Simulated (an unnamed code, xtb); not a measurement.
Molecule: CsBr, net charge 0, singlet state. SMILES: [Br][Cs]

Atoms: Cs1, Br2. Bonds: Cs1-Br2.

Optimised bond lengths (Å) and angles (degrees) at several levels: GFN-FF with xtb; GFN2-xTB with xtb; PBE/def2-TZVP with the unnamed code; r2SCAN/def2-TZVP with the unnamed code; PBE0/def2-TZVP with the unnamed code.

```tsv
coordinate	GFN-FF	GFN2-xTB	PBE/def2-TZVP	r2SCAN/def2-TZVP	PBE0/def2-TZVP
Cs1-Br2	3.181	3.066	3.103	[?]	3.100
```

Question: Some entries are withheld; supply them.

Answer: 
- Cs1-Br2, r2SCAN/def2-TZVP: 3.117
